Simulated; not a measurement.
Exchange energies: the exact (Fock) value of the Kohn-Sham orbitals and density-functional approximations, as 100 (|E| - |E exact|)/|E exact|, negative where the magnitude is too small. Species: Bi [Hg] 6p3; Lr3+ [Rn] 5f14; No [Rn] 5f14 7s2; C2+ [He] 2s2; Pd [Kr] 4d10. Calculated with a radial shooting solver on a logarithmic mesh with Libxc functionals: non-relativistic Kohn-Sham, exchange-only PBE, spin-polarised, spherical densities, point nucleus. Every spin shell is full or empty, so the densities are truly spherical. Functionals are evaluated on that one density, not self-consistently.

functional             Bi      Lr3+        No       C2+        Pd
exact (hartree)  -366.068  -519.278  -511.644  -4.30142  -138.876
LDA                 -3.75     -3.36     -3.36    -12.83     -4.95
B88                 +0.05     +0.08     +0.10     -0.14     +0.10
PBE                 -0.36     -0.31     -0.29     -0.93     -0.35
OPTX                +1.92     +2.22     +2.22     0.00     +1.21
AM05                -3.57     -3.20     -3.20    -10.12     -4.59
EV93                -0.54     -0.54     -0.53     +4.66     -0.17
APBE                +0.22     +0.22     +0.24     +0.64     +0.41
TPSS                -0.45     -0.46     -0.44     +0.51     -0.18
SCAN                +0.04     +0.01     +0.02     -0.31     +0.24
r2SCAN              -0.20     -0.22     -0.21     -0.38     -0.04
MS2                 -0.68     -0.66     -0.64     +0.58     -0.49
TASK                -1.80     -1.62     -1.63     -2.72     -2.27

Run times: 5 timed runs behind this took 0.12 to 0.53 s of wall time each (median 0.46 s), on one thread (processor not recorded).
